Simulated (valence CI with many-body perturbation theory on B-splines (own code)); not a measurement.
Level structure of Pa10+

Computed by valence CI with perturbative core correlation (CI+MBPT): three valence electrons over a frozen Dirac-Fock core [Xe] 4f14 5d10, radial functions for each j: 7 s, 7 p, 7 d, 7 f, 4 g, 2 h, with the one-electron correlation potential Σ1 (screened to all orders), the two-electron term Σ2, the three-electron term Σ3, Breit, model QED; selected single and double excitations, second order for the rest, scaled by the run's own slope (own B-spline code, finite nucleus).

No measured levels were compared; by estimate levels hold to about 250 cm⁻¹ or 0.2 % of their energy and the worst to 1 %, as in measured heavy ions of charge 2 to 7; those with d or f electrons hold less well. Excitations out of the core, of the other parity, are not computed and may begin above about 65.8 eV (a cautious bound); beyond it only levels of the ground parity were kept, without lifetimes.

Levels 136 to 180 of 200, with energies above the lowest level, 6s²6p ²P°_1/2. "Leading %" is the weight of the configuration and term that name the level; weights of strongly mixed levels are sums over their largest components and can fall short. In the jj column 3d3/2^4 stands for four electrons in 3d with j = 3/2.

| No. | Configuration | Term | J | E (cm⁻¹) | Leading % | Second component | g | Leading jj |
| --- | --- | --- | --- | --- | --- | --- | --- | --- |
| 136 | 5f6s6d | ⁴H° | 9/2 | 650180 | 50 | 13 % 5f²6p ²H° | 1.011 | 5f5/2 6s 6d3/2 (55 %) |
| 137 | 5f6s6d | ⁴F° | 5/2 | 651490 | 26 | 17 % 6s6p6d ²F° | 1.023 | 6s 6p3/2 6d5/2 (29 %) |
| 138 | 5f²6p | ²H° | 11/2 | 651800 | 37 | 34 % 5f²6p ²I° | 1.043 | 5f5/2 5f7/2 6p1/2 (50 %) |
| 139 | 5f6s6d | ⁴G° | 7/2 | 652490 | 42 | 37 % 5f6s6d ⁴F° | 1.079 | 5f7/2 6s 6d3/2 (64 %) |
| 140 | 6s6p6d | ²D° | 5/2 | 653150 | 15 | 13 % 5f6s6d ⁴G° | 1.045 | 6s 6p3/2 6d5/2 (24 %) |
| 141 | 5f²6p | ²K° | 13/2 | 654060 | 55 | 30 % 5f²6p ²I° | 1.006 | 5f5/2 5f7/2 6p1/2 (51 %) |
| 142 | 5f²6p | ⁴D° | 3/2 | 654560 | 36 | 14 % 5f²6p ²P° | 1.250 | 5f5/2 5f7/2 6p1/2 (71 %) |
| 143 | 5f6s6d | ⁴F° | 9/2 | 654680 | 30 | 19 % 5f6s6d ²G° | 1.170 | 5f7/2 6s 6d3/2 (78 %) |
| 144 | 5f6s6d | ⁴F° | 7/2 | 657560 | 36 | 29 % 5f6s6d ⁴G° | 1.123 | 5f5/2 6s 6d5/2 (34 %) |
| 145 | 5f²6p | ²P° | 3/2 | 658820 | 26 | 22 % 5f²6p ⁴S° | 1.440 | 5f7/2^2 6p1/2 (77 %) |
| 146 | 5f6s6d | ⁴H° | 11/2 | 659080 | 67 | 9 % 5f²6p ²I° | 1.121 | 5f7/2 6s 6d3/2 (46 %) |
| 147 | 5f²6p | ²F° | 5/2 | 659610 | 20 | 18 % 5f²6p ⁴D° | 1.123 | 5f7/2^2 6p1/2 (60 %) |
| 148 | 5f6s6d | ⁴D° | 3/2 | 660110 | 22 | 15 % 6p³ ²P° | 1.216 | 6p3/2^3 (25 %) |
| 149 | 5f6s6d | ⁴D° | 1/2 | 660520 | 72 | 7 % 5f6s6d ²P° | 0.197 | 5f5/2 6s 6d3/2 (60 %) |
| 150 | 5f6s6d | ²G° | 7/2 | 660670 | 56 | 10 % 5f6s6d ⁴H° | 0.955 | 5f5/2 6s 6d5/2 (34 %) |
| 151 | 5f6s6d | ⁴P° | 5/2 | 661390 | 22 | 18 % 5f²6p ²F° | 1.191 | 5f7/2 6s 6d3/2 (45 %) |
| 152 | 5f6s6d | ⁴D° | 3/2 | 662560 | 24 | 18 % 5f6s6d ²D° | 1.077 | 5f5/2 6s 6d3/2 (32 %) |
| 153 | 5f6s6d | ⁴G° | 9/2 | 663210 | 57 | 20 % 5f6s6d ⁴H° | 1.111 | 5f5/2 6s 6d5/2 (72 %) |
| 154 | 5f6s6d | ⁴F° | 9/2 | 665000 | 29 | 27 % 5f6s6d ²H° | 1.107 | 5f5/2 6s 6d5/2 (28 %) |
| 155 | 5f6s6d | ⁴D° | 5/2 | 665040 | 42 | 12 % 5f6s6d ⁴F° | 1.205 | 5f5/2 6s 6d5/2 (49 %) |
| 156 | 5f6s6d | ²D° | 3/2 | 665170 | 24 | 23 % 5f6s6d ⁴D° | 0.915 | 5f5/2 6s 6d5/2 (53 %) |
| 157 | 5f6s6d | ²G° | 7/2 | 665230 | 21 | 15 % 5f6s6d ⁴G° | 1.104 | 5f5/2 6s 6d5/2 (38 %) |
| 158 | 5f6s6d | ⁴G° | 11/2 | 668160 | 65 | 17 % 5f6s6d ⁴H° | 1.226 | 5f7/2 6s 6d5/2 (49 %) |
| 159 | 5f6s6d | ⁴F° | 9/2 | 668210 | 33 | 23 % 5f6s6d ²G° | 1.169 | 5f7/2 6s 6d5/2 (61 %) |
| 160 | 5f6s6d | ⁴D° | 5/2 | 669050 | 25 | 21 % 5f6s6d ²D° | 1.160 | 5f5/2 6s 6d5/2 (61 %) |
| 161 | 5f6s6d | ⁴H° | 13/2 | 669280 | 99 |  | 1.230 | 5f7/2 6s 6d5/2 (99 %) |
| 162 | 5f6s6d | ⁴D° | 7/2 | 670250 | 51 | 19 % 5f6s6d ²G° | 1.229 | 5f5/2 6s 6d5/2 (39 %) |
| 163 | 5f6p² | ⁴G° | 11/2 | 671400 | 34 | 20 % 5f6s6d ²H° | 1.186 | 5f7/2 6s 6d5/2 (52 %) |
| 164 | 5f6s6d | ²G° | 9/2 | 671740 | 40 | 30 % 5f6s6d ²H° | 1.073 | 5f5/2 6s 6d5/2 (32 %) |
| 165 | 5f6s6d | ²F° | 5/2 | 671920 | 36 | 24 % 5f6s6d ²D° | 1.089 | 5f7/2 6s 6d3/2 (62 %) |
| 166 | 5f6s6d | ²P° | 1/2 | 672740 | 32 | 28 % 5f6p² ⁴D° | 0.449 | 5f5/2 6s 6d5/2 (46 %) |
| 167 | 5f6s6d | ²D° | 3/2 | 672840 | 46 | 9 % 5f6s6d ²P° | 0.951 | 5f7/2 6s 6d3/2 (43 %) |
| 168 | 5f6s6d | ²F° | 7/2 | 674080 | 38 | 18 % 5f6s6d ²G° | 1.115 | 5f7/2 6s 6d5/2 (51 %) |
| 169 | 5f6s6d | ⁴P° | 3/2 | 674670 | 69 | 14 % 5f6s6d ⁴D° | 1.581 | 5f5/2 6s 6d5/2 (65 %) |
| 170 | 5f6s6d | ⁴P° | 1/2 | 675240 | 87 |  | 2.462 | 5f5/2 6s 6d5/2 (88 %) |
| 171 | 5f6s6d | ⁴P° | 5/2 | 677300 | 42 | 27 % 5f6s6d ²D° | 1.349 | 5f7/2 6s 6d5/2 (70 %) |
| 172 | 5f6s6d | ²H° | 9/2 | 679300 | 54 | 16 % 5f6s6d ²G° | 1.022 | 5f7/2 6s 6d5/2 (42 %) |
| 173 | 5f6s6d | ²P° | 3/2 | 682660 | 37 | 13 % 5f6p² ²D° | 1.135 | 5f7/2 6s 6d5/2 (44 %) |
| 174 | 5f6s6d | ²F° | 5/2 | 683870 | 40 | 28 % 5f6s6d ²D° | 1.039 | 5f7/2 6s 6d5/2 (72 %) |
| 175 | 5f6s6d | ²F° | 7/2 | 683900 | 60 | 13 % 5f6s6d ⁴D° | 1.148 | 5f7/2 6s 6d5/2 (68 %) |
| 176 | 5f6s6d | ²H° | 11/2 | 684270 | 90 | 4 % 5f6s6d ⁴G° | 1.094 | 5f7/2 6s 6d5/2 (44 %) |
| 177 | 5f²6p | ²P° | 1/2 | 687220 | 76 | 4 % 5f6s6d ²P° | 0.644 | 5f7/2^2 6p1/2 (64 %) |
| 178 | 5f6s6d | ²F° | 5/2 | 689260 | 33 | 28 % 5f6p² ²F° | 0.914 | 5f5/2 6p3/2^2 (48 %) |
| 179 | 5f6s6d | ²P° | 3/2 | 692360 | 40 | 13 % 5f6p² ²D° | 1.109 | 5f7/2 6s 6d5/2 (29 %) |
| 180 | 5f6p² | ²H° | 9/2 | 693590 | 16 | 13 % 5f6s6d ²H° | 1.048 | 5f5/2 6p3/2^2 (41 %) |

Names give the largest LS component (configuration and term), which can be under half, so a name can repeat, a term be missing and a line seem to break the LS rules; names also repeat where a configuration has a term twice.

Where two levels of one J and parity lie close, their mixing, g and order are uncertain.

Timing: the run behind this needed 3.9 min (wall time) on one thread of Intel Xeon at 2.3 GHz. The host was shared with other jobs.
